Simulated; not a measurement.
Reactions of CH₆S₂Si (`C[SiH2]SS`).

Program: an electronic-structure code. Geometries: PBE0-D4/def2-TZVP. ΔE: electronic, gas phase. CCSD(T)/CBS adds triple-zeta CCSD(T) − MP2 to the extrapolated MP2 energy (def2 sets, frozen cores). This one scheme is used for every species. def2 core potentials past Kr. For Cd, Ge outer-core shells are correlated without core-valence functions, which leaves a few kJ/mol of doubt a bond. Scalar relativity is left out up to krypton. One conformer a species, not always the lowest.

(1) Order these by ΔE at CCSD(T)/CBS, lowest first. (Best estimate.)
A. `C[SiH2]SS` + `CC(C)C(N)=O` → `CC(C)(C)C(N)=O` + `[SiH3]SS`
B. `C[SiH2]SS` + `[Cl][Cd][Cl]` → `SS[SiH2]Cl` + `[CH3][Cd][Cl]`
C. `C[SiH2]SS` + `CC(O)O[SiH3]` → `O[SiH2]SS` + `CC(C)O[SiH3]`
D. `C[SiH2]SS` + `OBCl` → `C[SiH2]B(O)Cl` + `SS`
E. `C[SiH2]SS` + `O[SiH](F)[SiH2]F` → `F[SiH2]SS` + `C[SiH2][SiH](O)F`
F. `C[SiH2]SS` + `C#C[SiH](F)Cl` → `C[SiH2][SiH](F)Cl` + `C#CSS`
G. `C[SiH2]SS` + `O[SiH](Cl)[GeH3]` → `CO[SiH](Cl)[GeH3]` + `[SiH3]SS`
H. `C[SiH2]SS` + `BN[SiH3]` → `BN([SiH3])[SiH2]C` + `SS`

Largest T1 diagnostic: 0.014, for `C#CSS`.

Results:

(1) C (-1.15 eV), E (-0.12 eV), H (+0.17 eV), B (+0.31 eV), A (+0.48 eV), D (+0.93 eV), G (+1.14 eV), F (+1.50 eV).

Wall-clock times of runs on species here: PBE0-D4/def2-TZVP vibrational analysis (17 runs), 10 s to 4.6 min each. They ran on 2 to 4 threads of various AMD EPYC, Arm Neoverse and Intel Xeon processors (where recorded), plus one NVIDIA H100 GPU for 2 of the runs. Some shared hosts and GPUs; development build.
